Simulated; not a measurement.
Reactions of Cl$_{3}$H$_{2}$NSi (`N[Si](Cl)(Cl)Cl`).

Computed with an electronic-structure code on PBE0-D4/def2-TZVP structures; ΔE is electronic, products minus reactants. CCSD(T)/CBS adds triple-zeta CCSD(T) − MP2 to the extrapolated MP2 energy (def2 sets, frozen cores). This one scheme is used for every species. Double bonds are as drawn, so ΔE can hold a change between cis and trans. DFT in def2-TZVPP. B3LYP here is the variant with VWN-RPA as its local correlation; programs differ in this. def2 core potentials past Kr. For Ge, Hf, In outer-core shells are correlated without core-valence functions, which leaves a few kJ/mol of doubt a bond. Scalar relativity is left out up to krypton. One conformer a species, not always the lowest.

| reaction | MP2/CBS(def2) (kJ/mol) | HF/CBS(def2) (kJ/mol) | B3LYP-D4 (kJ/mol) | PBE-D4 (kJ/mol) | CCSD(T)/CBS(def2) (kJ/mol) |
| --- | --- | --- | --- | --- | --- |
| `N[Si](Cl)(Cl)Cl` + `[OH][Hf]([F])([F])[F]` → `N[Si](O)(Cl)Cl` + `[F][Hf]([F])([F])[Cl]` | -34 | -54 | -38 | -34 | -39 |
| `N[Si](Cl)(Cl)Cl` + `N[SiH2]F` → `N[SiH](F)[Si](N)(Cl)Cl` + HCl | 114 | 123 | 95 | 84 | 103 |
| `N[Si](Cl)(Cl)Cl` + `CC(C)N` → `CC(C)N[Si](Cl)(Cl)Cl` + NH₃ | -12 | 2 | -12 | -10 | -11 |
| `N[Si](Cl)(Cl)Cl` + H–F → `F[Si](Cl)(Cl)Cl` + NH₃ | -66 | -85 | -73 | -69 | -70 |
| `N[Si](Cl)(Cl)Cl` + `C[O][In]([F])[F]` → `N[Si](F)(Cl)Cl` + `C[O][In]([F])[Cl]` | -113 | -140 | -115 | -103 | -117 |
| `N[Si](Cl)(Cl)Cl` + `N[SiH](O)[SiH2][SiH3]` → `N[SiH](O)[Si](N)(Cl)Cl` + `[SiH3][SiH2]Cl` | 10 | 6 | 4 | 6 | 9 |
| `N[Si](Cl)(Cl)Cl` + `OB(O)[O][GeH3]` → `OB(O)O[Si](Cl)(Cl)Cl` + `[NH2][GeH3]` | -6 | -6 | -7 | -5 | -7 |
| `N[Si](Cl)(Cl)Cl` + H–F → `N[Si](F)(Cl)Cl` + HCl | -42 | -72 | -54 | -43 | -50 |
| `N[Si](Cl)(Cl)Cl` + `B/C(O)=C/C` → `B[Si](Cl)(Cl)Cl` + `C/C=C(\N)O` | 171 | 160 | 160 | 149 | 163 |
| `N[Si](Cl)(Cl)Cl` + `N[SiH](F)[Si](N)(Cl)Cl` → `N[Si](Cl)(Cl)[Si](N)(Cl)Cl` + `N[SiH](F)Cl` | -15 | -13 | -14 | -12 | -14 |

Largest T1 diagnostic: 0.017, for `C[O][In]([F])[F]`.

Wall-clock times of runs on species here (2 to 16 atoms): PBE-D4/def2-TZVPP single point (26 runs), 0.2 to 10 s each on 2 to 4 threads, plus one NVIDIA H100 GPU for 6 of the runs; PBE0-D4/def2-TZVP vibrational analysis (18 runs), 1.2 s to 2.9 min each on 2 to 4 threads, plus one NVIDIA H100 GPU for one of the runs. They ran on various AMD EPYC, Arm Neoverse and Intel Xeon processors (where recorded). Some hosts and some GPUs were shared, and the program was a development build.
